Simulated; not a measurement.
Lr55+, 48 electrons, occupied as [Kr] 4d10 4f2 (the NIST ground configuration).

All-electron calculation, Dirac Kohn-Sham, LB94 model potential, spin-unpolarised, spherical densities, finite nucleus; open shells fill j = l - 1/2 first; Fermi nuclear charge, rms radius 5.95 fm (estimated from 0.836 A^(1/3) + 0.57 fm). Program: a radial shooting solver on a logarithmic mesh with Libxc functionals.

Energy parts (eV):
part                   energy
kinetic            1293156.54
electron-nucleus  -2449352.35
Hartree             201663.60
(The LB94 potential has no energy functional, so no total or exchange-correlation energy is given.)

Orbitals (lengths in bohr, moments of r in powers of bohr; r(max) is where P^2 peaks):
\begin{tabular}{lrrrrr}
orbital & occ. & eigenvalue (eV) & r(max) & <1/r> & small-component weight \\ \hline
1s1/2 & 2 & -156545.3 & 0.006489 & 152.7 & 1.67e-01 \\
2s1/2 & 2 & -32882.65 & 0.04040 & 39.79 & 4.04e-02 \\
2p1/2 & 2 & -32006.91 & 0.02763 & 40.01 & 4.08e-02 \\
2p3/2 & 4 & -25125.89 & 0.03816 & 26.06 & 3.26e-02 \\
3s1/2 & 2 & -10647.70 & 0.1148 & 14.32 & 1.42e-02 \\
3p1/2 & 2 & -10234.25 & 0.1052 & 14.28 & 1.42e-02 \\
3p3/2 & 4 & -8580.367 & 0.1255 & 10.60 & 1.19e-02 \\
3d3/2 & 4 & -7932.695 & 0.09559 & 10.47 & 1.17e-02 \\
3d5/2 & 6 & -7621.598 & 0.1008 & 9.832 & 1.12e-02 \\
4s1/2 & 2 & -4666.940 & 0.2477 & 6.497 & 5.99e-03 \\
4p1/2 & 2 & -4476.012 & 0.2417 & 6.432 & 5.93e-03 \\
4p3/2 & 4 & -3956.183 & 0.2759 & 5.141 & 5.07e-03 \\
4d3/2 & 4 & -3659.621 & 0.2596 & 5.021 & 4.90e-03 \\
4d5/2 & 6 & -3562.370 & 0.2685 & 4.790 & 4.71e-03 \\
4f5/2 & 2 & -3207.927 & 0.2142 & 4.623 & 4.42e-03 \\
4f7/2 & 0 & -3176.961 & 0.2178 & 4.538 & 4.34e-03 \\
\end{tabular}

The highest occupied level is 4f5/2 at -3207.9 eV. The electron density at the nucleus is 1.574e+07 e/bohr^3. The density falls to 0.001 e/bohr^3 at r = 0.80 bohr. Summed over all electrons, <r^2> = 1.978 bohr^2, which gives a Langevin (diamagnetic) susceptibility term of -1.57 x 10^-6 cm^3/mol.

Time and hardware: the calculation behind this took 0.15 s on one thread (processor not recorded).
